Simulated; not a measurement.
Species: the mercury ion Hg3+. Configuration: [Xe] 4f14 5d8.75 6p0.25 (fractional occupations, a model configuration).

All-electron calculation, scalar-relativistic Kohn-Sham, SCAN, spin-polarised, spherical densities, finite nucleus; open shells are filled with parallel spins first (spin-orbit coupling, left out, can overturn this in heavy ions); meta-GGA in the generalised Kohn-Sham scheme; Fermi nuclear charge, rms radius 5.4648 fm. Program: a radial shooting solver on a logarithmic mesh with Libxc functionals.

Energy parts (eV):
| part | energy |
|---|---|
| total | -533843.48 |
| kinetic | 598955.14 |
| electron-nucleus | -1326909.84 |
| Hartree | 204196.62 |
| exchange-correlation | -10085.41 |

Orbitals (lengths in bohr, moments of r in powers of bohr; r(max) is where P^2 peaks; r(90%) holds 90 % of the orbital's charge):
orbital  occ.  eigenvalue (eV)   <1/r>  r(90%)   r(max)
1s up       1        -83272.75   97.53  0.0304  0.01022
1s down     1        -83272.75   97.53  0.0304  0.01022
2s up       1        -14817.73   22.91   0.109  0.05910
2s down     1        -14817.64   22.91   0.109  0.05910
2p up       3        -12781.38   20.29   0.103  0.04906
2p down     3        -12781.29   20.29   0.103  0.04906
3s up       1        -3556.754   8.498   0.265   0.1665
3s down     1        -3556.715   8.498   0.265   0.1665
3p up       3        -2965.058   7.726   0.272   0.1662
3p down     3        -2965.009   7.726   0.272   0.1662
3d up       5        -2340.619   7.255   0.256   0.1357
3d down     5        -2340.535   7.255   0.256   0.1357
4s up       1        -816.6291   3.640   0.571   0.3758
4s down     1        -816.4728   3.640   0.571   0.3758
4p up       3        -621.7502   3.286   0.616   0.3956
4p down     3        -621.6082   3.286   0.616   0.3956
4d up       5        -389.4823   2.948   0.669   0.4027
4d down     5        -389.3246   2.948   0.669   0.4028
4f up       7        -133.0347   2.534   0.771   0.3670
4f down     7        -132.8334   2.535   0.770   0.3670
5s up       1        -156.7756   1.498    1.29   0.8273
5s down     1        -155.6843   1.503    1.29   0.8258
5p up       3        -104.3418   1.283    1.49   0.9291
5p down     3        -103.0686   1.286    1.49   0.9279
5d up       5         -44.5112  0.9500    2.07    1.138
5d down  3.75         -43.2454  0.9494    2.07    1.135
6p up    0.25         -24.3536  0.4649    3.90    2.434

The highest occupied level is 6p up at -24.354 eV. The density falls to 0.001 e/bohr^3 at r = 3.40 bohr. Spin moment in Bohr magnetons: 1.5. The spin density at the nucleus is -10.92 e/bohr^3 (1s -0.28, 2s -0.29, 3s 0.07, 4s 2.45, 5s -12.87). Summed over all electrons, <r^2> = 38.61 bohr^2, which gives a Langevin (diamagnetic) susceptibility term of -30.6 x 10^-6 cm^3/mol. The electron density at the nucleus is 2.499e+06 e/bohr^3 (large components only).

Empty levels of this run are not shown, since the potential may be unsettled where no density lies.

Timing: the run behind this needed 0.23 s on one thread (processor not recorded).
